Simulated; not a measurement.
The aim was a calculation of C3H10N (SMILES CC[NH2+]C), charge +1, singlet, at a GFN2-xTB geometry with BLYP/6-31G.

The input:
Input:
```yaml
crystal:
  periodic: [false, false, false]
  atoms:
    - {symbol: C, position_ang: [1.21296475, -0.43505659, 1.05745699]}
    - {symbol: C, position_ang: [0.49340484, 0.73006851, 0.40560672]}
    - {symbol: N, position_ang: [-0.22912828, 0.30572748, -0.83364535]}
    - {symbol: C, position_ang: [-1.42679703, -0.52369353, -0.58580884]}
    - {symbol: H, position_ang: [1.90138003, -0.91149101, 0.36319589]}
    - {symbol: H, position_ang: [1.79585188, -0.06458150, 1.89576360]}
    - {symbol: H, position_ang: [0.52350240, -1.17871165, 1.44533444]}
    - {symbol: H, position_ang: [1.21504360, 1.49985744, 0.12601840]}
    - {symbol: H, position_ang: [-0.23433377, 1.16776361, 1.09065133]}
    - {symbol: H, position_ang: [0.42852521, -0.22443572, -1.42056931]}
    - {symbol: H, position_ang: [-0.51217892, 1.14132391, -1.35893829]}
    - {symbol: H, position_ang: [-2.12795182, 0.01940297, 0.04481675]}
    - {symbol: H, position_ang: [-1.91645003, -0.76834228, -1.52611082]}
    - {symbol: H, position_ang: [-1.14692605, -1.44878838, -0.08817373]}
basis:
  gaussian:
    orbitals: 6-31G
hamiltonian:
  xc: bylp
total_charge: 1
```

Output, abridged:

```
Error: YAML parse error: error: line 22 column 7: hamiltonian.xc: unknown variant `bylp`, expected one of `lda`, `lda-pw`, `pw92`, `pbe`, `pbesol`, `rpbe`, `revpbe`, `blyp`, `pbe0`, `revpbe0`, `b3lyp`, `b3lyp5`, `hse06`, `wpbeh`, `hiss`, `lc_wpbe`, `cam_b3lyp`, `hf`, `r2scan`, `r2scanh`, `r2scan0`, `r2scan50`
  --> <input>:22:7
   |
20 |     orbitals: 6-31G
21 | hamiltonian:
22 |   xc: bylp
   |       ^ hamiltonian.xc: unknown variant `bylp`, expected one of `lda`, `lda-pw`, `pw92`, `pbe`, `pbesol`, `rpbe`, `revpbe`, `blyp`, `pbe0`, `revpbe0`, `b3lyp`, `b3lyp5`, `hse06`, `wpbeh`, `hiss`, `lc_wpbe`, `cam_b3lyp`, `hf`, `r2scan`, `r2scanh`, `r2scan0`, `r2scan50`
23 | total_charge: 1
   |
```

Find the mistake and give the fix.

The functional is misspelt as bylp. The program stops before any SCF cycle: `Error: YAML parse error: error: line 22 column 7: hamiltonian.xc: unknown variant 'bylp', expected one of 'lda', 'lda-pw', 'pw92', 'pbe', 'pbesol', 'rpbe', 'revpbe', 'blyp', 'pbe0', 'revpbe0', 'b3lyp', 'b3lyp5', 'hse06', 'wpbeh', 'hiss', 'lc_wpbe', 'cam_b3lyp'`. Mend: type blyp.
Input:
```diff
 hamiltonian:
-  xc: bylp
+  xc: blyp
 total_charge: 1
```
The mended run converges to -174.69931 Eh.
